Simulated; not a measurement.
# Worked example: C4H10BCl + LiF → C4H10BF + LiCl

Species: C4H10BCl (chlorodiethylborane) `CCB(Cl)CC`, singlet; LiF, singlet; C4H10BF `CCB(F)CC`, singlet; LiCl, singlet. The partners trade Cl for F: B–Cl and Li–F bonds give way to B–F and Li–Cl.

Shapes, held fixed at every level: PBE0-D4/def2-TZVP. Flexible molecules stand in one conformer, not always the lowest. Programs: an electronic-structure code. The zero-point and thermal change to 298 K, harmonic and unscaled (PBE0-D4/def2-TZVP), is +1.9 kJ/mol.

At MP2/def2-TZVPP; 1 Eh = 2625.50 kJ/mol:

| species | energy (Eh) |
| --- | --- |
| C4H10BCl | -642.610074 |
| LiF | -107.291553 |
| C4H10BF | -282.657738 |
| LiCl | -467.273460 |

Task: Work out ΔH(298 K) of the reaction at this level.

Result: 
1. Products less reactants: (-282.657738) + (-467.273460) − [(-642.610074) + (-107.291553)] = -0.029571 Eh = -77.6 kJ/mol.
2. With the thermal change: -77.6 + (+1.9) = -75.7 kJ/mol.

Other levels give -125.4 (HF/def2-SVP) to -71.1 kJ/mol (PBE-D4/def2-TZVPP). No measured value is set beside it here. Outer-core shells of Li are correlated, in sets that cover them unevenly.

Cost: 25 timed runs behind this (inputs of 2 to 16 atoms) took 0.46 s to 7.2 min of wall time each (median 4.2 s), on 2 to 4 threads of various AMD EPYC, Arm Neoverse and Intel Xeon processors. The hosts were shared, and the program was a development build.
